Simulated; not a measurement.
`CC[Si](N)(N)F` + H–F → `N[Si](N)(F)CF` + CH₄  (substitution at a C–C bond)

Gas-phase electronic energies from the program, PBE0-D4/def2-TZVP geometries. CCSD(T)/CBS adds triple-zeta CCSD(T) − MP2 to the extrapolated MP2 energy (def2 sets, frozen cores). This one scheme is used for every species. DFT in def2-TZVPP. Each species was taken in one conformer, which may not be the lowest.

`CC[Si](N)(N)F`:

Cartesian coordinates in Å:
```
C -0.736 1.480 -0.912
C 0.456 0.533 -1.033
Si 0.573 -0.729 0.331
N 0.602 -0.176 1.943
N -0.755 -1.782 0.202
F 2.013 -1.421 0.146
H -0.759 2.209 -1.725
H -1.683 0.935 -0.928
H -0.701 2.038 0.027
H 1.393 1.100 -1.036
H 0.431 0.006 -1.995
H -0.218 0.194 2.391
H 1.453 0.138 2.377
H -1.137 -2.043 -0.692
H -0.930 -2.482 0.904
```

H–F:

Z-matrix (Å, degrees):
```
F
H 1 0.920
```

`N[Si](N)(F)CF`:

Cartesian coordinates in Å:
```
N -0.865 -0.762 1.393
Si -0.262 0.303 0.219
N 1.281 0.842 0.655
F -1.397 1.432 0.114
C -0.074 -0.414 -1.514
F 0.743 0.410 -2.296
H -1.842 -0.824 1.617
H -0.313 -1.491 1.810
H 1.474 1.239 1.559
H 1.907 1.185 -0.056
H -1.039 -0.513 -2.022
H 0.388 -1.406 -1.480
```

CH₄:

Cartesian coordinates in Å:
```
C 0.000 0.000 0.000
H 0.113 0.637 -0.877
H -1.054 -0.066 0.267
H 0.560 0.425 0.833
H 0.381 -0.996 -0.223
```

| level | ΔE (kJ/mol) |
| --- | --- |
| PBE-D4 | 47.2 |
| CCSD(T)/def2-TZVPP | 56.8 |
| MP2/def2-QZVPP | 68.7 |
| CCSD/CBS(def2) | 57.9 |

(1) What does CCSD(T)/CBS give? (Best estimate.)

Largest T1 diagnostic among the species: 0.011.

Results:

(1) The calculation gave: +59.7 kJ/mol. The listed levels differ from it by -12.5, -2.9, 9.0, -1.8 kJ/mol.

The D4 term adds +8.3 kJ/mol with B3LYP and +4.8 kJ/mol with PBE0; it sums over pairs of atoms, weighted by their polarisabilities, and B3LYP, whose exchange is more repulsive, gets the larger term. In def2-TZVPP, CCSD(T) changes the Hartree–Fock value by +23.0 kJ/mol (the triples alone add +1.8 kJ/mol) and MP2 changes it by +33.2 kJ/mol. From PBE to PBE0 (25 % exact exchange), in def2-TZVPP and without D4, ΔE moves by +6.7 kJ/mol.

B3LYP here is the variant with VWN-RPA as its local correlation; programs differ in this.

CCSD(T)/CBS has its own doubt, a few kJ/mol and more with outer-core shells, so smaller differences from it don't rank the levels.

Wall times of runs on species here (2 to 15 atoms): PBE0-D4/def2-TZVP vibrational analysis (3 runs), 1.2 s to 5.9 min each on 2 to 4 threads; PBE-D4/def2-TZVPP single point (4 runs), 0.2 to 11 s each on 2 to 4 threads, plus one NVIDIA H100 GPU for one of the runs; CCSD(T)/def2-TZVPP single point (4 runs), 0.25 s to 8.4 min each on 2 to 4 threads, plus one NVIDIA H100 GPU for one of the runs; MP2/def2-QZVPP single point (2 runs), 6 to 75 s each on 2 to 4 threads, plus one NVIDIA H100 GPU for one of the runs. They ran on various AMD EPYC, Arm Neoverse and Intel Xeon processors (where recorded). Some hosts and some GPUs were shared, so the times are rough. The program was a development build.
